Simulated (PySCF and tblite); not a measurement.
Values are calculated unless marked as measured or tabulated.
5 regioisomers of C5H8BNO2S:

| isomer | SMILES |
| --- | --- |
| A | [CH3:1][CH2:2][c:3]1[n:4][cH:5][c:6]([B:7]([OH:8])[OH:9])[s:10]1 |
| B | [CH3:1][CH2:2][c:3]1[cH:4][n:5][c:6]([B:7]([OH:8])[OH:9])[s:10]1 |
| C | [CH3:1][CH2:2][c:3]1[cH:4][s:5][c:6]([B:7]([OH:8])[OH:9])[n:10]1 |
| D | [CH3:1][CH2:2][c:3]1[s:4][cH:5][n:6][c:7]1[B:8]([OH:9])[OH:10] |
| E | [CH3:1][CH2:2][c:3]1[n:4][cH:5][s:6][c:7]1[B:8]([OH:9])[OH:10] |

Protocol: conformer search, at most 4 conformers an isomer, GFN2-xTB geometries, energies B3LYP/def2-SVP (D3(BJ) added where defined), weights at 298.15 K with GFN2-xTB thermal terms. Programs: PySCF with density fitting and tblite.

Task: Rank the isomers by free energy at 298.15 K.

Result: 
| isomer | ΔG (kcal/mol) | ΔE, lowest conformer | conformers | largest weight % | rms dipole (D) |
| --- | --- | --- | --- | --- | --- |
| C | 0.0 | 0.0 | 1 | 100 | 0.88 |
| B | 0.9 | 0.7 | 1 | 100 | 1.26 |
| D | 1.6 | 1.2 | 1 | 100 | 0.84 |
| E | 1.9 | 2.2 | 4 | 54 | 2.02 |
| A | 3.5 | 3.9 | 2 | 70 | 3.09 |

The search found a single conformer for at least one isomer; other rotamers may be missing.

The calculation behind this (18 atoms in its input) needed 5.8 min of wall time on one thread of AMD EPYC 7R13, with a peak memory of 0.91 GiB. The host was shared with other jobs, which can slow a run.
